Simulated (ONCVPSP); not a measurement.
# Pseudopotential generation for Pr (Z = 59): ONCV, PBE, scalar-relativistic.

The input file (ONCVPSP 4.0.1):

```
# ATOM AND REFERENCE CONFIGURATION
# atsym  z   nc   nv     iexc    psfile
  Pr 59.00    9    5        4      upf
#
#   n    l    f
    1    0    2.00
    2    0    2.00
    2    1    6.00
    3    0    2.00
    3    1    6.00
    3    2   10.00
    4    0    2.00
    4    1    6.00
    4    2   10.00
    4    3    2.00
    5    0    2.00
    5    1    6.00
    5    2    1.00
    6    0    2.00
#
# PSEUDOPOTENTIAL AND OPTIMIZATION
# lmax
    3
#
#   l,   rc,      ep,       ncon, nbas, qcut
    0    2.20    0.00    4    7    4.30
    1    2.85    0.00    4    9    6.00
    2    3.90    0.00    4    9    4.30
    3    1.30    0.00    5   10   12.60
#
# LOCAL POTENTIAL
# lloc, lpopt,  rc(5),   dvloc0
    4    5    1.25    0.00
#
# VANDERBILT-KLEINMAN-BYLANDER PROJECTORs
# l, nproj, debl
    0    2    3.50
    1    2    3.00
    2    2    1.00
    3    2    2.70
#
# MODEL CORE CHARGE
# icmod, fcfact, rcfact
    3    2.25    1.25
#
# LOG DERIVATIVE ANALYSIS
# epsh1, epsh2, depsh
   -3.00    5.00    0.02
#
# OUTPUT GRID
# rlmax, drl
    6.00    0.01
#
# TEST CONFIGURATIONS
# ncnf
    4
# nvcnf
#   n    l    f
    5
    4    3    3.00
    5    0    2.00
    5    1    6.00
    5    2    0.00
    6    0    2.00
#
    5
    4    3    3.00
    5    0    2.00
    5    1    6.00
    5    2    0.00
    6    0    1.00
#
    5
    4    3    3.00
    5    0    2.00
    5    1    6.00
    5    2    0.00
    6    0    0.00
#
    5
    4    3    4.00
    5    0    2.00
    5    1    6.00
    5    2    0.00
    6    0    0.00
#
```

Command:

```bash
oncvpsp.x < Pr.dat > Pr.out
```

Output (shortened: citation, most of the input echo, consistency checks and plot data are left out):

```
ONCVPSP  (Optimized Norm-Conservinng Vanderbilt PSeudopotential)
scalar-relativistic version 4.0.1

#   n    l    f        energy (Ha)
    1    0    2.00    -1.5369842E+03
    2    0    2.00    -2.4746356E+02
    2    1    6.00    -2.2143401E+02
    3    0    2.00    -5.3608022E+01
    3    1    6.00    -4.5365397E+01
    3    2   10.00    -3.3796518E+01
    4    0    2.00    -1.0854253E+01
    4    1    6.00    -8.1557892E+00
    4    2   10.00    -4.2950969E+00
    4    3    2.00    -2.2841740E-01
    5    0    2.00    -1.5496557E+00
    5    1    6.00    -8.8098173E-01
    5    2    1.00    -1.1025380E-01
    6    0    2.00    -1.3991547E-01

Reference configufation results
  iterations    26
  all-electron total energy (Ha)   -9.23728862D+03

Begin loop to  construct optimized pseudo wave functions
and semi-local pseudopoentials for all angular momenta

Calculating optimized projector #   1

 for l=   0

    Fraction of norm inside rc  0.921039
    Optimizing pswf for qcut=   4.30 a_B^-1,  ecut=   9.23 Ha
    Residual kinetic energy error=  4.49D-04 Ha

    Energy error per electron        Cutoff
         Ha          eV             Ha
         0.01000     0.27211        6.12
         0.00100     0.02721        8.61
         0.00010     0.00272       21.58
         0.00001     0.00027       27.46

Calculating optimized projector #   2

 for l=   0

    Fraction of norm inside rc  0.052130
    Optimizing pswf for qcut=   4.30 a_B^-1,  ecut=   9.23 Ha
    Residual kinetic energy error=  2.57D-04 Ha

    Energy error per electron        Cutoff
         Ha          eV             Ha
         0.01000     0.27211        3.51
         0.00100     0.02721        7.78
         0.00010     0.00272       12.57
         0.00001     0.00027       28.51

   Wellstate for l =  1  n =  8
     eigenvalue =   2.1190
     asymptotic potential =   2.6190
     half-point radius =  5.0371

Calculating optimized projector #   1

 for l=   1

    Fraction of norm inside rc  0.953831
    Optimizing pswf for qcut=   6.00 a_B^-1,  ecut=  18.01 Ha
    Residual kinetic energy error=  1.41D-09 Ha

    Energy error per electron        Cutoff
         Ha          eV             Ha
         0.01000     0.27211        4.28
         0.00100     0.02721        5.53
         0.00010     0.00272        7.17
         0.00001     0.00027       10.98

Calculating optimized projector #   2

 for l=   1

    Fraction of norm inside rc  0.183600
    Optimizing pswf for qcut=   6.00 a_B^-1,  ecut=  18.01 Ha
    Residual kinetic energy error=  6.05D-08 Ha

    Energy error per electron        Cutoff
         Ha          eV             Ha
         0.01000     0.27211        5.09
         0.00100     0.02721       10.39
         0.00010     0.00272       13.31
         0.00001     0.00027       15.24

   Wellstate for l =  2  n =  7
     eigenvalue =   0.8897
     asymptotic potential =   1.3897
     half-point radius =  6.3926

Calculating optimized projector #   1

 for l=   2

    Fraction of norm inside rc  0.805583
    Optimizing pswf for qcut=   4.30 a_B^-1,  ecut=   9.25 Ha
    Residual kinetic energy error=  2.42D-08 Ha

    Energy error per electron        Cutoff
         Ha          eV             Ha
         0.01000     0.27211        4.06
         0.00100     0.02721        5.41
         0.00010     0.00272        6.54
         0.00001     0.00027        7.44

Calculating optimized projector #   2

 for l=   2

    Fraction of norm inside rc  0.365303
    Optimizing pswf for qcut=   4.30 a_B^-1,  ecut=   9.25 Ha
    Residual kinetic energy error=  7.77D-07 Ha

    Energy error per electron        Cutoff
         Ha          eV             Ha
         0.01000     0.27211        4.88
         0.00100     0.02721        6.27
         0.00010     0.00272        7.25
         0.00001     0.00027        8.39

   Wellstate for l =  3  n =  6
     eigenvalue =   2.4716
     asymptotic potential =   2.9716
     half-point radius =  3.3249

Calculating optimized projector #   1

 for l=   3

    Fraction of norm inside rc  0.751484
    Optimizing pswf for qcut=  12.59 a_B^-1,  ecut=  79.32 Ha
    Residual kinetic energy error=  1.63D-04 Ha

    Energy error per electron        Cutoff
         Ha          eV             Ha
         0.01000     0.27211       63.77
         0.00100     0.02721       72.68
         0.00010     0.00272       94.69
         0.00001     0.00027      239.84

Calculating optimized projector #   2

 for l=   3

    Fraction of norm inside rc  0.073552
    Optimizing pswf for qcut=  12.59 a_B^-1,  ecut=  79.32 Ha
    Residual kinetic energy error=  2.71D-04 Ha

    Energy error per electron        Cutoff
         Ha          eV             Ha
         0.01000     0.27211       62.85
         0.00100     0.02721       73.79
         0.00010     0.00272      101.93
         0.00001     0.00027      270.93

Construct Vanderbilt / Kleinmman-Bylander projectors

B matrix Hermiticity error, ll=   0
   1   2    1.0073E-04

  Orthonormal projector coefficients  1.0642E+01  1.3388E+00

B matrix Hermiticity error, ll=   1
   1   2    2.2734E-04

  Orthonormal projector coefficients  7.6140E+00  8.6306E-01

B matrix Hermiticity error, ll=   2
   1   2   -4.2970E-05

  Orthonormal projector coefficients  3.3505E+00 -5.6465E-01

B matrix Hermiticity error, ll=   3
   1   2   -4.1368E-04

  Orthonormal projector coefficients -1.6952E+01 -5.1867E+00

Model core correction analysis
  based on d2Exc/dn_idn_j

d2excae - all-electron derivatives

   -1.896177D-02   -1.365956D-02   -1.049474D-02   -4.083860D-03
   -1.446332D-03
   -1.365922D-02   -2.630839D-02   -2.295654D-02   -9.072531D-03
   -1.640012D-03
   -1.049446D-02   -2.295653D-02   -2.298439D-02   -1.263815D-02
   -2.582681D-03
   -4.083678D-03   -9.072335D-03   -1.263803D-02   -1.754391D-02
   -1.368533D-02
   -1.446122D-03   -1.639657D-03   -2.581905D-03   -1.368151D-02
   -2.397280D-02

d2excps - pseudofunction derivatives with no core correction

   -7.035179D-02   -2.865718D-02   -1.943748D-02   -4.565318D-03
   -3.033013D-03
   -2.866418D-02   -2.974439D-02   -2.504060D-02   -9.176032D-03
   -1.938473D-03
   -1.944210D-02   -2.504094D-02   -2.379777D-02   -1.264743D-02
   -2.825437D-03
   -4.565651D-03   -9.175808D-03   -1.264719D-02   -1.831823D-02
   -1.382951D-02
   -3.033659D-03   -1.938178D-03   -2.824672D-03   -1.382572D-02
   -2.400263D-02

rms 2nd derivative error    1.145192E-02

rmatch, rhocmatch    1.1121    4.8711

Teter function model core charge with specified parameters

d2excps - pseudofunction derivatives with core correction

   -5.152012D-02   -2.326574D-02   -1.627364D-02   -4.311998D-03
   -2.380515D-03
   -2.326680D-02   -2.702913D-02   -2.340811D-02   -9.043635D-03
   -1.692113D-03
   -1.627428D-02   -2.340821D-02   -2.285044D-02   -1.260822D-02
   -2.673738D-03
   -4.311858D-03   -9.043384D-03   -1.260799D-02   -1.835444D-02
   -1.381100D-02
   -2.380501D-03   -1.691775D-03   -2.672965D-03   -1.380721D-02
   -2.398495D-02

rms 2nd derivative error    7.252427E-03

Pseudoatom total energy  -47.581210

Diagnostic tests using Vanderbilt-Kleinman-Bylander pseudopotentials
  1 or more projectors used as specified by nproj input data

   l    rcore       rmatch      e in        delta e   norm test  slope test

   0   2.2126249   2.2798050  -1.5496557   0.0000695   1.0062569   1.0062921
   0   2.2126249   2.2798050  -0.1399155   0.0000016   1.0000261   1.0000213

   1   2.8616793   2.9485661  -0.8809817   0.0000001   1.0000578   1.0000562
   1   2.8616793   2.9485661   2.1190183   0.0000009   1.0001494   1.0001494

   2   3.9058536   4.0244438  -0.1102538  -0.0000002   1.0000244   1.0000263
   2   3.9058536   4.0244438   0.8897462   0.0000032   1.0000399   1.0000399

   3   1.3070298   1.3467141  -0.2284174   0.0000118   1.0001963   1.0001686
   3   1.3070298   1.3467141   2.4715826   0.0000993   1.0003740   1.0003740

 Testing for bound ghosts
   n   l    E NL Schr. Eq   E Basis Diag.   E Cutoff

       0                       -1.560274     38.83  WARNING - GHOST(-)
   1   0       -1.549586       -1.549578     38.83
   2   0       -0.139914       -0.105269     38.83

   2   1       -0.880982       -0.880981     48.52

   3   2       -0.110254       -0.110184     29.08

   4   3       -0.228406       -0.224497    357.50

 Testing for highly-localized positive-energy ghosts
       l    <radius>/rc     E Basis Diag.   E Cutoff

       1        0.546845        3.668457     48.52  WARNING - GHOST(+)

       2        0.692634        2.817822     29.08  WARNING - GHOST(+)

Test configuration 0

   n   l     f        eae           eps        diff
   1   0  2.0000-1536.98415301
   2   0  2.0000 -247.46355991
   2   1  6.0000 -221.43401217
   3   0  2.0000  -53.60802239
   3   1  6.0000  -45.36539689
   3   2 10.0000  -33.79651836
   4   0  2.0000  -10.85425327
   4   1  6.0000   -8.15578915
   4   2 10.0000   -4.29509692
   4   3  2.0000   -0.22841740   -0.22840560    1.18D-05
   5   0  2.0000   -1.54965571   -1.54958618    6.95D-05
   5   1  6.0000   -0.88098173   -0.88098167    6.11D-08
   5   2  1.0000   -0.11025380   -0.11025396   -1.60D-07
   6   0  2.0000   -0.13991547   -0.13991385    1.62D-06

    Total energies and differences
      AE_ref= -9.23728862D+03  AE_tst= -9.23728862D+03  dif=  0.00D+00
      PS_ref= -4.75812101D+01  PS_tst= -4.75812101D+01  dif= -9.31D-13
      PSP excitation error=  9.31D-13

Test configuration 1

psatom: WARNING lschvkbb convergence error n,l,iter=   4   3   5
ea(ii),et,emin,emax -2.191303E-01 -1.972173E-01 -1.972173E-01 -1.972173E-01
run_config: WARNING for fully non-local PS atom, stg. 1
 WARNING no output for configuration 2

Test configuration 2

psatom: WARNING lschvkbb convergence error n,l,iter=   4   3   5
ea(ii),et,emin,emax -2.253392E-01 -2.028053E-01 -2.028053E-01 -2.028053E-01
run_config: WARNING for fully non-local PS atom, stg. 1
 WARNING no output for configuration 3

Test configuration 3

psatom: WARNING lschvkbb convergence error n,l,iter=   4   3   5
ea(ii),et,emin,emax -2.315611E-01 -2.084050E-01 -2.084050E-01 -2.084050E-01
run_config: WARNING for fully non-local PS atom, stg. 1
 WARNING no output for configuration 4

Test configuration 4

sratom: WARNING failed to converge
run_config: WARNING  for AE atom,
 WARNING no output for configuration 5
run_config: WARNING self-consistency failed to converge
```

Note: ghosts flagged at negative energy: s at -42.5 eV; GHOST(+) flagged for d at 76.7 eV, p at 99.8 eV. A true bound ghost makes a file unfit for plane-wave use.

The run took about 6.3 s on one core of a shared server CPU.
